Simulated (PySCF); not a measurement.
Isomers of C7H13FO2.

All values: PBE0/def2-SVPD (PySCF) at PBE0-D3(BJ)/def2-SVP geometries, gas phase, one conformer each. Core orbitals are frozen in the response; Δα² is half the sum of the squared differences of the principal polarisabilities.

(1) Rank by polarisability anisotropy Δα, lowest first.
A. `[CH3:1][CH2:2][O:3]/[C:4]([O:5][CH3:6])=[C:7](\[CH3:8])[CH2:9][F:10]` with C1–C2–O3–C4 178°, C2–O3–C4–O5 -57°, O3–C4–O5–C6 -58°, C4–C7–C9–F10 -123°
B. `[CH3:1][O:2][CH:3]([O:4][CH3:5])/[C:6]([CH3:7])=[C:8](/[CH3:9])[F:10]` with C1–O2–C3–O4 -165°, O2–C3–O4–C5 64°, O2–C3–C6–C7 66°
C. `[CH3:1][CH2:2][O:3]/[C:4]([O:5][CH3:6])=[C:7](/[CH3:8])[CH2:9][F:10]` with C1–C2–O3–C4 -85°, C2–O3–C4–O5 -69°, O3–C4–O5–C6 -45°, C4–C7–C9–F10 -107°
D. `[CH3:1][CH2:2][C@@:3]1([O:4][C@@H:5]([CH3:6])[F:7])[CH2:8][CH2:9][O:10]1` with C1–C2–C3–O4 62°, C2–C3–O4–C5 -165°, C3–O4–C5–C6 163°
E. `[CH3:1][C@H:2]([F:3])[C:4](=[O:5])[O:6][C:7]([CH3:8])([CH3:9])[CH3:10]` with C1–C2–C4–O5 -63°, C2–C4–O6–C7 180°
F. `[CH3:1][O:2][C@@:3]1([F:4])[CH2:5][CH2:6][CH2:7][CH2:8][O:9][CH2:10]1` with C1–O2–C3–F4 62°, O2–C3–C5–C6 -156°, C3–C5–C6–C7 -70°, C5–C6–C7–C8 50°, C6–C7–C8–O9 -68°

(2) Rank by HOMO–LUMO gap, highest first.
A. `[CH3:1][O:2][CH:3]([O:4][CH3:5])/[C:6]([CH3:7])=[C:8](/[CH3:9])[F:10]` with C1–O2–C3–O4 -165°, O2–C3–O4–C5 64°, O2–C3–C6–C7 66°
B. `[CH3:1][O:2][C@@H:3]1[CH2:4][CH2:5][C@H:6]([CH2:7][F:8])[CH2:9][O:10]1` with C1–O2–C3–C4 -175°, C5–C6–C7–F8 180°, O2–C3–C4–C5 -69°, C3–C4–C5–C6 -52°, C4–C5–C6–C7 176°, C5–C6–C9–O10 -55°
C. `[CH3:1][CH2:2][O:3][C@@H:4]1[CH2:5][C@H:6]1[C@@H:7]([F:8])[O:9][CH3:10]` with C1–C2–O3–C4 -71°, C2–O3–C4–C5 165°, C5–C6–C7–F8 32°, C6–C7–O9–C10 171°
D. `[CH3:1][C@H:2]([F:3])[C:4](=[O:5])[O:6][C:7]([CH3:8])([CH3:9])[CH3:10]` with C1–C2–C4–O5 -63°, C2–C4–O6–C7 180°
E. `[CH3:1][CH2:2][C@@:3]1([O:4][C@H:5]([CH3:6])[F:7])[CH2:8][CH2:9][O:10]1` with C1–C2–C3–O4 -56°, C2–C3–O4–C5 -70°, C3–O4–C5–C6 -158°
F. `[CH3:1][CH2:2][O:3]/[C:4]([O:5][CH3:6])=[C:7](\[CH3:8])[CH2:9][F:10]` with C1–C2–O3–C4 178°, C2–O3–C4–O5 -57°, O3–C4–O5–C6 -58°, C4–C7–C9–F10 -123°

(3) Rank by vertical ionisation energy (ΔSCF), highest first.
A. `[CH3:1][O:2][C@@:3]1([F:4])[CH2:5][CH2:6][CH2:7][CH2:8][O:9][CH2:10]1` with C1–O2–C3–F4 62°, O2–C3–C5–C6 -156°, C3–C5–C6–C7 -70°, C5–C6–C7–C8 50°, C6–C7–C8–O9 -68°
B. `[CH3:1][CH2:2][O:3][C@@H:4]1[CH2:5][C@H:6]1[C@@H:7]([F:8])[O:9][CH3:10]` with C1–C2–O3–C4 -71°, C2–O3–C4–C5 165°, C5–C6–C7–F8 32°, C6–C7–O9–C10 171°
C. `[CH3:1][CH2:2][O:3][C@@H:4]1[CH2:5][C@@H:6]1[C@@H:7]([F:8])[O:9][CH3:10]` with C1–C2–O3–C4 -79°, C2–O3–C4–C5 174°, C5–C6–C7–F8 69°, C6–C7–O9–C10 173°
D. `[CH3:1][O:2][CH:3]([O:4][CH3:5])/[C:6]([CH3:7])=[C:8](/[CH3:9])[F:10]` with C1–O2–C3–O4 -165°, O2–C3–O4–C5 64°, O2–C3–C6–C7 66°
E. `[CH3:1][CH2:2][O:3]/[C:4]([O:5][CH3:6])=[C:7](\[CH3:8])[CH2:9][F:10]` with C1–C2–O3–C4 178°, C2–O3–C4–O5 -57°, O3–C4–O5–C6 -58°, C4–C7–C9–F10 -123°
F. `[CH3:1][CH2:2][C@@:3]1([O:4][C@@H:5]([CH3:6])[F:7])[CH2:8][CH2:9][O:10]1` with C1–C2–C3–O4 62°, C2–C3–O4–C5 -165°, C3–O4–C5–C6 163°

Results:

(1) D (2.29 Å³), E (3.05 Å³), F (3.74 Å³), B (4.00 Å³), C (5.11 Å³), A (5.68 Å³).

(2) E (8.55 eV), B (8.34 eV), D (7.94 eV), C (7.77 eV), A (7.26 eV), F (6.97 eV).

(3) F (9.68 eV), A (9.18 eV), C (9.05 eV), B (8.91 eV), D (8.77 eV), E (8.37 eV).

All values together:

```tsv
SMILES	μ (D)	HOMO (eV)	LUMO (eV)	α (Å³)	Δα (Å³)	ΔSCF removal energy (eV)
CC[C@@]1(O[C@H](C)F)CCO1	2.00	-7.86	0.69	13.49	2.41	9.79
C[C@H](F)C(=O)OC(C)(C)C	1.06	-7.92	0.01	13.77	3.05	9.84
CCO[C@@H]1C[C@@H]1[C@@H](F)OC	2.01	-7.19	0.71	13.74	3.19	9.05
CO[C@@]1(F)CCCCOC1	0.40	-7.33	0.67	13.44	3.74	9.18
COC(OC)/C(C)=C(/C)F	1.05	-6.89	0.37	14.40	4.00	8.77
CCO[C@@H]1C[C@H]1[C@@H](F)OC	2.01	-7.04	0.73	13.84	2.95	8.91
CCC[C@@H]1OCCO[C@H]1F	2.06	-7.27	0.77	13.72	3.69	9.15
CCO/C(OC)=C(\C)CF	3.20	-6.54	0.43	14.74	5.68	8.37
CC[C@@]1(O[C@@H](C)F)CCO1	0.85	-7.77	0.70	13.49	2.29	9.68
CCO/C(OC)=C(/C)CF	2.62	-6.51	0.38	14.54	5.11	8.32
CO[C@@H]1CC[C@H](CF)CO1	1.91	-7.71	0.64	13.47	2.77	9.58
CCO[C@@H]1C[C@@H]1[C@H](F)OC	0.47	-7.32	0.77	13.89	2.86	9.23
```

Conformers: `[CH3:1][CH2:2][C@@:3]1([O:4][C@H:5]([CH3:6])[F:7])[CH2:8][CH2:9][O:10]1` with C1–C2–C3–O4 -56°, C2–C3–O4–C5 -70°, C3–O4–C5–C6 -158°; `[CH3:1][C@H:2]([F:3])[C:4](=[O:5])[O:6][C:7]([CH3:8])([CH3:9])[CH3:10]` with C1–C2–C4–O5 -63°, C2–C4–O6–C7 180°; `[CH3:1][CH2:2][O:3][C@@H:4]1[CH2:5][C@@H:6]1[C@@H:7]([F:8])[O:9][CH3:10]` with C1–C2–O3–C4 -79°, C2–O3–C4–C5 174°, C5–C6–C7–F8 69°, C6–C7–O9–C10 173°; `[CH3:1][O:2][C@@:3]1([F:4])[CH2:5][CH2:6][CH2:7][CH2:8][O:9][CH2:10]1` with C1–O2–C3–F4 62°, O2–C3–C5–C6 -156°, C3–C5–C6–C7 -70°, C5–C6–C7–C8 50°, C6–C7–C8–O9 -68°; `[CH3:1][O:2][CH:3]([O:4][CH3:5])/[C:6]([CH3:7])=[C:8](/[CH3:9])[F:10]` with C1–O2–C3–O4 -165°, O2–C3–O4–C5 64°, O2–C3–C6–C7 66°; `[CH3:1][CH2:2][O:3][C@@H:4]1[CH2:5][C@H:6]1[C@@H:7]([F:8])[O:9][CH3:10]` with C1–C2–O3–C4 -71°, C2–O3–C4–C5 165°, C5–C6–C7–F8 32°, C6–C7–O9–C10 171°; `[CH3:1][CH2:2][CH2:3][C@@H:4]1[O:5][CH2:6][CH2:7][O:8][C@H:9]1[F:10]` with C1–C2–C3–C4 177°, C2–C3–C4–O5 -63°, C3–C4–O5–C6 179°, C4–O5–C6–C7 58°, O5–C6–C7–O8 -56°, C6–C7–O8–C9 57°; `[CH3:1][CH2:2][O:3]/[C:4]([O:5][CH3:6])=[C:7](\[CH3:8])[CH2:9][F:10]` with C1–C2–O3–C4 178°, C2–O3–C4–O5 -57°, O3–C4–O5–C6 -58°, C4–C7–C9–F10 -123°; `[CH3:1][CH2:2][C@@:3]1([O:4][C@@H:5]([CH3:6])[F:7])[CH2:8][CH2:9][O:10]1` with C1–C2–C3–O4 62°, C2–C3–O4–C5 -165°, C3–O4–C5–C6 163°; `[CH3:1][CH2:2][O:3]/[C:4]([O:5][CH3:6])=[C:7](/[CH3:8])[CH2:9][F:10]` with C1–C2–O3–C4 -85°, C2–O3–C4–O5 -69°, O3–C4–O5–C6 -45°, C4–C7–C9–F10 -107°; `[CH3:1][O:2][C@@H:3]1[CH2:4][CH2:5][C@H:6]([CH2:7][F:8])[CH2:9][O:10]1` with C1–O2–C3–C4 -175°, C5–C6–C7–F8 180°, O2–C3–C4–C5 -69°, C3–C4–C5–C6 -52°, C4–C5–C6–C7 176°, C5–C6–C9–O10 -55°; `[CH3:1][CH2:2][O:3][C@@H:4]1[CH2:5][C@@H:6]1[C@H:7]([F:8])[O:9][CH3:10]` with C1–C2–O3–C4 -178°, C2–O3–C4–C5 158°, C5–C6–C7–F8 -155°, C6–C7–O9–C10 -173°.

Problem. By how much does the ΔSCF value exceed −ε(HOMO) over the species that have both?

Solution. By 1.81 to 1.93 eV, 1.88 eV on average, over 12 species.

Run times: 12 timed runs behind this (TDDFT PBE0/def2-SVPD; inputs of 23 atoms) took 2.6 to 14 min of wall time each (median 7.6 min), on one thread of various Arm Neoverse processors. The hosts were shared, so the times are rough.
